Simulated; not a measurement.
Computed with an electronic-structure code on PBE0-D4/def2-TZVP structures; ΔE is electronic, products minus reactants. CCSD(T)/CBS is the MP2 limit (def2-TZVPP, def2-QZVPP) plus CCSD(T) − MP2 in def2-TZVPP, frozen cores. This one scheme is used for every species. DFT in def2-TZVPP. B3LYP here is the variant with VWN-RPA as its local correlation; programs differ in this. def2 core potentials past Kr. For In outer-core shells are correlated without core-valence functions, which leaves a few kJ/mol of doubt a bond. Each species was taken in one conformer, which may not be the lowest.

`O=[C](O)[In]([OH])[OH]` + CH₃OH → `C[O][In]([OH])[OH]` + `O=CO`  (ligand exchange at the In–C bond)

```json
{"level": "B3LYP-D4", "ΔE (kcal/mol)": "-6.2"}
{"level": "ωB97X-V", "ΔE (kcal/mol)": "-7.1"}
{"level": "MP2/def2-TZVPP", "ΔE (kcal/mol)": "-7.7"}
{"level": "SCS-MP2/def2-TZVPP", "ΔE (kcal/mol)": "-8.5"}
```

Task: What does CCSD(T)/CBS give? (Estimate.)

Result: Computed: -7.8 kcal/mol. The listed levels differ from it by 1.6, 0.7, 0.1, -0.7 kcal/mol.

Largest T1 diagnostic among the species: 0.018.

In def2-TZVPP, CCSD(T) changes the Hartree–Fock value by +2.8 kcal/mol (the triples alone add +0.3 kcal/mol) and MP2 changes it by +2.2 kcal/mol.

CCSD(T)/CBS has its own doubt, a few kJ/mol and more with outer-core shells, so smaller differences from it don't rank the levels.

Wall-clock times of runs on species here (5 to 10 atoms): PBE0-D4/def2-TZVPP single point (4 runs), 1.2 to 4 s each on 2 to 4 threads; CCSD(T)/def2-QZVPP single point (2 runs), 87 s to 8 min each on 2 threads. They ran on various AMD EPYC and Arm Neoverse processors (where recorded). Some hosts were shared with other jobs. The program was a development build.
